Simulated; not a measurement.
Reaction (redistribution): `N[SiH](F)C[SiH3]` + `[AlH2]/[N]=C\S` → `[SiH3]/N=C\S` + `N[SiH](F)[CH2][AlH2]`

Isolated molecules relaxed with PBE0-D4/def2-TZVP; ΔE leaves out vibrations. CBS: MP2 limit from def2 TZ/QZ plus the TZ coupled-cluster correction, frozen cores. Double bonds are as drawn, so ΔE can hold a change between cis and trans. Functionals use def2-TZVPP. Each species was taken in one conformer, which may not be the lowest. Close contacts that the SMILES don't draw, and that count in the energies: Al···F 2.03 Å in `N[SiH](F)[CH2][AlH2]`.

```json
{"level": "PBE", "ΔE (kJ/mol)": "22.8"}
{"level": "SCS-MP2/def2-TZVPP", "ΔE (kJ/mol)": "27.0"}
{"level": "HF/def2-QZVPP", "ΔE (kJ/mol)": "38.9"}
{"level": "MP2/def2-QZVPP", "ΔE (kJ/mol)": "22.7"}
```

Problem. What does CCSD(T)/CBS give? (Best estimate.)

Solution. The program gave: +22.8 kJ/mol. The listed levels differ from it by 0.0, 4.2, 16.1, -0.1 kJ/mol.

Largest T1 diagnostic among the species: 0.015.

In def2-TZVPP, CCSD(T) changes the Hartree–Fock value by −15.0 kJ/mol (the triples alone add −3.2 kJ/mol) and MP2 changes it by −15.6 kJ/mol.

CCSD(T)/CBS has its own doubt, a few kJ/mol and more with outer-core shells, so smaller differences from it don't rank the levels.

Wall-clock times of runs on species here (8 to 13 atoms): PBE0-D4/def2-TZVPP single point (4 runs), 1.3 to 3.3 s each on 2 to 4 threads; PBE0-D4/def2-TZVP vibrational analysis (2 runs), 1.8 to 1.9 min each on 2 threads. They ran on various AMD EPYC and Arm Neoverse processors. The hosts were shared, so the times are rough. The program was a development build.
